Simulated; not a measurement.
`N=C1OB1N` → `NB1N=C1O`  (isomerisation)

Program: an electronic-structure code. Geometries: PBE0-D4/def2-TZVP. ΔE: electronic, gas phase. CCSD(T)/CBS adds triple-zeta CCSD(T) − MP2 to the extrapolated MP2 energy (def2 sets, frozen cores). Functionals use def2-TZVPP. One conformer a species, not always the lowest.

```csv
level,ΔE (kJ/mol)
CAM-B3LYP-D4,23.7
ωB97X-V,21.2
PBE,31.3
r2SCAN,30.5
CAM-B3LYP,23.8
CCSD/def2-SVP,16.0
MP2/def2-TZVPP,24.2
SCS-MP2/def2-TZVPP,25.6
```

Question: What does CCSD(T)/CBS give? (Best estimate.)

Answer: Computed: +23.5 kJ/mol. The listed levels differ from it by 0.2, -2.3, 7.8, 7.0, 0.3, -7.5, 0.7, 2.1 kJ/mol.

Largest T1 diagnostic among the species: 0.015.

From BLYP to BHLYP (50 % exact exchange), in def2-TZVPP and without D4, ΔE moves by −20.3 kJ/mol. At CCSD(T), def2-SVP lies −4.4 kJ/mol from the extrapolated value and def2-TZVPP +1.0 kJ/mol.

CCSD(T)/CBS has its own doubt, a few kJ/mol and more with outer-core shells, so smaller differences from it don't rank the levels.

Wall-clock times of runs on species here (8 atoms): PBE0-D4/def2-TZVPP single point (2 runs), 2.7 to 2.9 s each; PBE0-D4/def2-TZVP vibrational analysis (2 runs), 1.9 min each. They ran on 2 threads of Arm Neoverse V1. The hosts were shared with other jobs. The program was a development build.
